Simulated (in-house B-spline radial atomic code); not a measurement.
The nobelium ion No⁺: [Rn] (5f5/2)5 (5f7/2)8 7s1 (9g9/2)1 (an excited or competing configuration)

Computed with a B-spline radial code for spherical atoms: Dirac-Hartree-Fock, average of the jj configuration, Fermi nucleus of rms radius 5.89892 fm.

Screening seen three ways: the hydrogenic charge with the same mean radius, Z_r = [3n² - l(l+1)]/(2<r>), the one with the same energy, Z_e = n√(-2ε), and Slater's rules. Values are occupation-weighted means over j. An effective charge above Z reflects the relativistic contraction of the inner shells.

```csv
shell,electrons,ε (eV),<r> (bohr),Z_r,Z_e,Slater
1s,2,-150410,0.01162,129.09,105.14,101.70
2s,2,-29488,0.04783,125.45,93.11,97.85
2p,6,-24195,0.04588,108.99,84.34,97.85
3s,2,-7789,0.1252,107.79,71.78,90.75
3p,6,-6312.8,0.1308,95.59,64.62,90.75
3d,10,-4940.3,0.1217,86.26,57.17,80.85
4s,2,-2162.1,0.2699,88.92,50.42,74.25
4p,6,-1668,0.2922,78.71,44.29,74.25
4d,10,-1153.8,0.3049,68.87,36.83,62.85
4f,14,-682.36,0.2944,61.14,28.33,51.45
5s,2,-534.32,0.5501,68.17,31.33,44.35
5p,6,-370.87,0.6188,58.99,26.10,44.35
5d,10,-191.61,0.7205,47.88,18.76,30.85
6s,2,-96.759,1.212,44.55,16.00,13.20
6p,6,-53.989,1.503,35.27,11.95,13.20
5f,13,-35.319,1.001,31.48,8.06,19.80
7s,1,-19.756,3.153,23.31,8.44,4.20
9g,1,-0.67245,55.69,2.00,2.00,-
```

The least bound orbital is 9g9/2 at -0.6725 eV, and it is also the most diffuse (<r> = 55.69 bohr).

For the 1s electron the small component carries 16.3 % of the norm, the zero-frequency Breit interaction raises the level by 739.1 eV, self-energy by 541.3 eV, and vacuum polarisation lowers it by 159.3 eV.

Timing: the run behind this took 12 s of wall time on one thread (processor not recorded).
